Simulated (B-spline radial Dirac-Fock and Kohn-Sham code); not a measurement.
Diagram lines of Bh⁸³⁺

System: bohrium as Bh⁸³⁺ in the configuration [Ar] 3d6 (predicted ground configuration).

Input of the calculation (task.json; shells as n, l, electrons):

```json
{"items": [{
  "Z": 107,
  "q": 83,
  "cfg": [[1, 0, 2], [2, 0, 2], [2, 1, 6], [3, 0, 2], [3, 1, 6], [3, 2, 6]],
  "A": 270,
  "rrms": 5.9733,
  "do": ["binding"]
}]}
```

Run with: `python xray_run.py task.json out`

Model: Dirac-Fock ΔSCF + Breit + QED. Program: a B-spline atomic structure program. A line energy is the difference of two single-hole energies; the list is a selection of electric-dipole transitions between resolved j subshells. Correlation energy is missing from these numbers.

```tsv
line	energy (eV)	wavelength (Å)
K-M3	163252.1	0.075946
K-M2	161079.8	0.076971
K-L3	144628.6	0.085726
K-L2	136262.3	0.090989
L1-M3	27978.6	0.44314
L1-M2	25806.3	0.48044
L2-M1	24392.3	0.50829
L3-M1	16026.0	0.77365
```
